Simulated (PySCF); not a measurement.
hexamethyldisiloxane (C₆H₁₈OSi₂), SMILES [Si](O[Si](C)(C)C)(C)(C)C.

Coordinates come from a B3LYP-D3(BJ)/def2-SVP optimisation. One conformer was computed; it need not be the lowest.

These are HF/def2-SVP run with PySCF values and carry that method's errors.

Isolated molecule, no solvent.

Computed frontier levels, gap, dipole moment and polarisability:
```json
{
  "highest_occupied_level": "-11.07 eV",
  "lowest_empty_level": "3.99 eV",
  "orbital_gap": "15.06 eV",
  "dipole_moment": "0.144 e·Å",
  "quadrupole, principal values (traceless, Buckingham form, about the centre of nuclear charge)": "-2.55, -1.26, 3.81 D·Å",
  "mean_static_polarisability": "102.8 bohr³ (15.24 Å³)",
  "polarisability_principal_values": "99.0, 100.8, 108.8 bohr³"
}
```
